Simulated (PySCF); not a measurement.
## Computed structure and properties of [Ra(CH3)3]−

System: [Ra(CH3)3]− (singlet); start: displaced along the imaginary mode (C3). Method: PySCF 2.14.0, RKS PBE0, Ra CRENBL with ECP78, C def2-SVP, H def2-SVP; non-relativistic Hamiltonian with scalar-relativistic core potentials where named; density fitting; no spin-orbit coupling.

Input of the relaxation:

```python
mol = gto.M(atom='''
Ra    -0.00000    -0.00000     0.00596
C      2.93412    -0.00833    -0.03137
H      3.39394     0.70627    -0.78878
H      3.37986     0.31246     0.96684
H      3.40621    -1.01758    -0.25000
C     -1.45985     2.54519    -0.03137
H     -2.30862     2.58610    -0.78878
H     -1.96053     2.77081     0.96684
H     -0.82186     3.45866    -0.25000
C     -1.47427    -2.53686    -0.03137
H     -1.08532    -3.29237    -0.78878
H     -1.41933    -3.08328     0.96684
H     -2.58436    -2.44108    -0.25000''',
    basis={'Ra': 'CRENBL', 'C': 'def2-SVP', 'H': 'def2-SVP'},
    ecp={'Ra': 'CRENBL'},
    charge=-1, spin=0)
mf = dft.RKS(mol, xc='PBE0')
mf.grids.atom_grid = (50, 194)
mf = mf.density_fit()  # fitting sets: Ra AutoAux, C def2-universal-JKFIT, H def2-universal-JKFIT
mf.conv_tol = 1e-08; mf.max_cycle = 55
mf.kernel(dm0)  # dm0: converged density of the start geometry
# quasi-Newton relaxation in Cartesian coordinates to a largest gradient under 0.00045 Eh/bohr, steps kept in the point group
```

Run from Python with OMP_NUM_THREADS=2; the lines above give its settings. Where DIIS fails, smearing, a level shift and second-order steps follow.
It took 100 s on 2 threads of Arm Neoverse V1 (shared host), from the converged density of the start.

Course of the relaxation:

```
step  energy above end (eV)  largest force component within the symmetry (eV/Å)
   0                 0.0889                                               0.634
   1                 0.0144                                               0.035
   2                 0.0140                                               0.018
   3                 0.0138                                               0.011
   4                 0.0135                                               0.029
   5                 0.0117                                               0.128
   6                 0.0101                                               0.128
   7                 0.0077                                               0.090
  13                 0.0007                                               0.029
  14                 0.0006                                               0.013
  15                 0.0005                                               0.014
  16                 0.0003                                               0.023
  17                 0.0001                                               0.027
  18                 0.0000                                               0.013
```
(The steps between are left out.)

Relaxed geometry (C3):

```xyz
13

Ra    0.0000    0.0000    0.6810
C     2.8299   -0.0045   -0.0051
H     3.1009    0.7337   -0.7933
H     3.4979    0.2506    0.8514
H     3.2184   -0.9782   -0.3814
C    -1.4110    2.4530   -0.0051
H    -2.1859    2.3186   -0.7933
H    -1.9660    2.9040    0.8514
H    -0.7621    3.2763   -0.3814
C    -1.4188   -2.4485   -0.0051
H    -0.9150   -3.0524   -0.7933
H    -1.5319   -3.1546    0.8514
H    -2.4563   -2.2981   -0.3814
```

| contact | Å |
| --- | --- |
| Ra1–C2 (CH3) | 2.912 |
| Ra1–C6 (CH3) | 2.912 |
| Ra1–C10 (CH3) | 2.912 |

On the finer grid (75, 302):

```json
{
  "HOMO": "-0.61 eV",
  "LUMO": "2.31 eV",
  "Dipole about the centre of mass": "4.96 D",
  "Set of Mulliken populations of Ra1 outside the core potential": "s 2.33, p 6.17, d 0.50",
  "D3(BJ) dispersion energy (not in the energies)": "-0.170 eV"
}
```

```json
{"atom": "Ra1", "Mulliken (e)": "0.99", "Löwdin (e)": "0.70", "spin (e)": "0.00"}
{"atom": "C2", "Mulliken (e)": "-0.63", "Löwdin (e)": "-0.57", "spin (e)": "0.00"}
{"atom": "H3", "Mulliken (e)": "-0.01", "Löwdin (e)": "0.00", "spin (e)": "0.00"}
{"atom": "H4", "Mulliken (e)": "-0.02", "Löwdin (e)": "0.00", "spin (e)": "0.00"}
{"atom": "H5", "Mulliken (e)": "-0.01", "Löwdin (e)": "0.00", "spin (e)": "0.00"}
{"atom": "C6", "Mulliken (e)": "-0.63", "Löwdin (e)": "-0.57", "spin (e)": "0.00"}
{"atom": "H7", "Mulliken (e)": "-0.01", "Löwdin (e)": "0.00", "spin (e)": "0.00"}
{"atom": "H8", "Mulliken (e)": "-0.02", "Löwdin (e)": "0.00", "spin (e)": "0.00"}
{"atom": "H9", "Mulliken (e)": "-0.01", "Löwdin (e)": "0.00", "spin (e)": "0.00"}
{"atom": "C10", "Mulliken (e)": "-0.63", "Löwdin (e)": "-0.57", "spin (e)": "0.00"}
{"atom": "H11", "Mulliken (e)": "-0.01", "Löwdin (e)": "0.00", "spin (e)": "0.00"}
{"atom": "H12", "Mulliken (e)": "-0.02", "Löwdin (e)": "0.00", "spin (e)": "0.00"}
{"atom": "H13", "Mulliken (e)": "-0.01", "Löwdin (e)": "0.00", "spin (e)": "0.00"}
```

On the grid (50, 194), as all that follows. Harmonic modes: a minimum within the noise of the softest modes; lowest 32 cm⁻¹ (negative: unstable), highest 3017 cm⁻¹, zero-point energy 2.552 eV.

Taking off one CH3 (charge -1, singlet; the rest: singlet) in vacuum, both parts rigid, costs 3.28 eV; the small basis without counterpoise inflates it.

Rigid scan of CH3 along the line from its metal:

| distance to C2 (Å) | energy (eV) |
| --- | --- |
| 2.61 | 0.220 |
| 2.71 | 0.087 |
| 2.81 | 0.019 |
| 2.91 | 0.000 |
| 3.01 | 0.016 |
| 3.11 | 0.058 |
| 3.31 | 0.189 |
| 3.61 | 0.438 |
| 4.01 | 0.777 |
| 4.51 | 1.142 |

One start shape was tried, so this needn't be the lowest isomer.
